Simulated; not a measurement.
Consider the hydrogenolysis of a C–F bond: `FC[SiH2]CF` + H₂ → `C[SiH2]CF` + H–F.

Calculated with an electronic-structure code (gas phase, PBE0-D4/def2-TZVP geometries, no zero-point term in ΔE). CCSD(T)/CBS adds triple-zeta CCSD(T) − MP2 to the extrapolated MP2 energy (def2 sets, frozen cores). This one scheme is used for every species. DFT in def2-TZVPP. Each species was taken in one conformer, which may not be the lowest.

**Question.** Is it downhill or uphill in electronic energy at CCSD(T)/CBS, and by how much? (Best estimate.)

**Answer.** Computed: Downhill: ΔE = -33.6 kcal/mol.

**Question.** What do these levels give: PBE-D4, r2SCAN-D4, PBE0-D4, PBE, MP2/def2-QZVPP, SCS-MP2/def2-QZVPP? (An estimate is asked.)

**Answer.** The program gave: PBE-D4 -30.0, r2SCAN-D4 -30.6, PBE0-D4 -32.2, PBE -30.2, MP2/def2-QZVPP -35.2, SCS-MP2/def2-QZVPP -33.6 kcal/mol.

Largest T1 diagnostic among the species: 0.011.

From PBE to PBE0 (25 % exact exchange), in def2-TZVPP and without D4, ΔE moves by −2.2 kcal/mol.

Wall times of runs on species here: CCSD(T)/def2-TZVPP single point (4 runs), 0.1 s to 8.8 min each. They ran on 2 to 4 threads of Arm Neoverse V1 or Arm Neoverse V2 (where recorded). Some shared hosts; development build.
